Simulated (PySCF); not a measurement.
Isomers of C4H13NSSi2, mass 163.031 u with the commonest isotopes. Computed with PBE0/pcSseg-1 in PySCF (dipole) on a GFN2-xTB geometry, gas phase. One conformer each, none proved a minimum here; rigid rotors.

**Question.** Order these by out-of-plane moment Σ m c² = (Ia + Ib − Ic)/2, largest first.
A. `[CH3:1][N:2]1[CH2:3][CH2:4][SiH2:5][S:6][Si@@H:7]1[CH3:8]` with C1–N2–C3–C4 98°, N2–C3–C4–Si5 74°, C3–C4–Si5–S6 -15°, C4–Si5–S6–Si7 -38°
B. `[CH2:1]=[CH:2][CH2:3][NH:4][Si@H:5]([SiH3:6])[S:7][CH3:8]` with C1–C2–C3–N4 115°, C2–C3–N4–Si5 -74°, C3–N4–Si5–Si6 -60°, N4–Si5–S7–C8 173°
C. `[CH3:1][S:2][Si@@H:3]([SiH3:4])[NH:5][CH:6]1[CH2:7][CH2:8]1` with C1–S2–Si3–Si4 61°, S2–Si3–N5–C6 -168°, Si3–N5–C6–C7 180°
D. `[CH3:1][C:2]1([CH3:3])[CH2:4][NH:5][Si@H:6]1[S:7][SiH3:8]` with N5–Si6–S7–Si8 -65°, C1–C2–C4–N5 -127°, C2–C4–N5–Si6 11°, C4–N5–Si6–S7 -126°, C1–C2–Si6–N5 123°
E. `[CH2:1]=[C:2]([S:3][CH3:4])[Si@H:5]([CH3:6])[SiH2:7][NH2:8]` with C1–C2–S3–C4 -4°, C1–C2–Si5–C6 -129°, C2–Si5–Si7–N8 -171°, Si5–Si7–N8–H -174° and 49°

**Answer.** E (111.18 u·Å²), B (70.95 u·Å²), D (67.50 u·Å²), C (38.87 u·Å²), A (37.91 u·Å²).

**Question.** Order these by rotational constant C, smallest first.
A. `[CH3:1][C:2]1([CH3:3])[CH2:4][NH:5][Si@H:6]1[S:7][SiH3:8]` with N5–Si6–S7–Si8 -65°, C1–C2–C4–N5 -127°, C2–C4–N5–Si6 11°, C4–N5–Si6–S7 -126°, C1–C2–Si6–N5 123°
B. `[CH2:1]=[C:2]([S:3][CH3:4])[Si@H:5]([CH3:6])[SiH2:7][NH2:8]` with C1–C2–S3–C4 -4°, C1–C2–Si5–C6 -129°, C2–Si5–Si7–N8 -171°, Si5–Si7–N8–H -174° and 49°
C. `[CH3:1][S:2][Si@@H:3]([SiH3:4])[NH:5][CH:6]1[CH2:7][CH2:8]1` with C1–S2–Si3–Si4 61°, S2–Si3–N5–C6 -168°, Si3–N5–C6–C7 180°
D. `[CH2:1]=[CH:2][CH2:3][NH:4][Si@H:5]([SiH3:6])[S:7][CH3:8]` with C1–C2–C3–N4 115°, C2–C3–N4–Si5 -74°, C3–N4–Si5–Si6 -60°, N4–Si5–S7–C8 173°
E. `[CH3:1][N:2]1[CH2:3][CH2:4][SiH2:5][S:6][Si@@H:7]1[CH3:8]` with C1–N2–C3–C4 98°, N2–C3–C4–Si5 74°, C3–C4–Si5–S6 -15°, C4–Si5–S6–Si7 -38°

**Answer.** C (523.3 MHz), D (548.4 MHz), B (579.5 MHz), A (617.5 MHz), E (732.9 MHz).

**Question.** Order these by dipole moment, largest first.
A. `[CH2:1]=[CH:2][CH2:3][NH:4][Si@H:5]([SiH3:6])[S:7][CH3:8]` with C1–C2–C3–N4 115°, C2–C3–N4–Si5 -74°, C3–N4–Si5–Si6 -60°, N4–Si5–S7–C8 173°
B. `[CH3:1][C:2]1([CH3:3])[CH2:4][NH:5][Si@H:6]1[S:7][SiH3:8]` with N5–Si6–S7–Si8 -65°, C1–C2–C4–N5 -127°, C2–C4–N5–Si6 11°, C4–N5–Si6–S7 -126°, C1–C2–Si6–N5 123°
C. `[CH3:1][S:2][Si@@H:3]([SiH3:4])[NH:5][CH:6]1[CH2:7][CH2:8]1` with C1–S2–Si3–Si4 61°, S2–Si3–N5–C6 -168°, Si3–N5–C6–C7 180°
D. `[CH3:1][N:2]1[CH2:3][CH2:4][SiH2:5][S:6][Si@@H:7]1[CH3:8]` with C1–N2–C3–C4 98°, N2–C3–C4–Si5 74°, C3–C4–Si5–S6 -15°, C4–Si5–S6–Si7 -38°

**Answer.** D (2.84 D), B (1.98 D), A (1.11 D), C (0.91 D).

| SMILES | point group | Ia (u·Å²) | Ib (u·Å²) | Ic (u·Å²) | κ | μa (D) | μb (D) | μc (D) |
| --- | --- | --- | --- | --- | --- | --- | --- | --- |
| C=CCN[Si@H]([SiH3])SC | C1 | 304.51 | 758.90 | 921.51 | -0.79 | 0.81 | 0.28 | 0.71 |
| CS[Si@@H]([SiH3])NC1CC1 | C1 | 284.42 | 759.05 | 965.73 | -0.77 | 0.35 | 0.80 | 0.27 |
| CC1(C)CN[Si@H]1S[SiH3] | C1 | 203.09 | 750.33 | 818.41 | -0.94 | 0.52 | 1.89 | 0.21 |
| C=C(SC)[Si@H](C)[SiH2]N | C1 | 263.96 | 830.47 | 872.07 | -0.96 | 0.06 | 0.22 | 1.05 |
| CN1CC[SiH2]S[Si@@H]1C | C1 | 322.62 | 442.78 | 689.58 | -0.02 | 0.95 | 2.66 | 0.33 |

Run times: 5 timed runs behind this (PBE0/pcSseg-1 NMR shielding; inputs of 21 atoms) took 53 s to 2.3 min of wall time each (median 86 s), on one thread of various Arm Neoverse and Intel Xeon processors. The hosts were shared with other jobs.
